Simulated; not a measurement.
# Ligand exchange: AuF + GeH3(SH) → AuSH + GeH3F

Species: AuF, singlet; GeH3(SH), singlet; AuSH `[SH][Au]`, singlet; GeH3F (fluorogermane) `[F][GeH3]`, singlet. The partners trade F for SH: Au–F and Ge–SH bonds give way to Au–SH and Ge–F.

Shapes, held fixed at every level: PBE0-D4/def2-TZVP. Programs: an electronic-structure code. The zero-point and thermal change to 298 K, harmonic and unscaled (PBE0-D4/def2-TZVP), is +0.1 kJ/mol.

**Question.** Estimate ΔH(298 K) of this reaction.

**Answer.** The highest level, CCSD(T)/def2-TZVPP, gives ΔH(298 K) = -172.1 kJ/mol; the levels span -195.8 to -152.7. The column of differences is taken from that level and isn't an error. No measured value is set beside it here. T1 is large for AuF (0.030), AuSH (0.025), so single-reference values are less sure there. For atoms past krypton def2 sets carry core potentials with scalar relativity. Relativity is left out for Ge. Outer-core shells of Au, Ge are correlated in most correlated rows, in sets that cover them unevenly. Core time is wall time times threads, on shared x86 and Arm servers, and rough.

| level | kind | ΔH(298 K) (kJ/mol) | less CCSD(T)/def2-TZVPP | core time (sum over the molecules) |
| --- | --- | --- | --- | --- |
| HF/def2-TZVPP | Hartree–Fock | -156.0 | +16.1 | – |
| PBE-D4/def2-TZVPP | GGA | -160.4 | +11.7 | 12 s |
| r2SCAN-D4/def2-TZVPP | meta-GGA | -166.9 | +5.2 | 21 s |
| r2SCAN0-D4/def2-TZVPP | global hybrid | -171.4 | +0.7 | 21 s |
| wB97X-V/def2-TZVPP | range-separated hybrid | -152.7 | +19.4 | 31 s |
| MP2/def2-TZVPP | perturbation theory | -195.8 | -23.7 | – |
| CCSD(T)/def2-SVP | coupled cluster or CI | -169.9 | +2.2 | 12 s |
| CCSD(T)/def2-TZVPP | coupled cluster or CI | -172.1 | 0.0 | 79 s |

Time and hardware: 28 timed runs behind this (inputs of 2 to 6 atoms) took 0.85 to 36 s of wall time each (median 3 s), on 2 threads (processor not recorded). For example: CCSD(T)/def2-SVP single point (4 runs), 0.85 to 2.4 s each; r2SCAN-D4/def2-TZVPP single point (4 runs), 1.4 to 3.4 s each; wB97X-V/def2-TZVPP single point (4 runs), 2.1 to 5.5 s each; PBE0-D4/def2-TZVP vibrational analysis (4 runs), 6.5 to 36 s each. This isn't a like-for-like benchmark. The program was a development build.
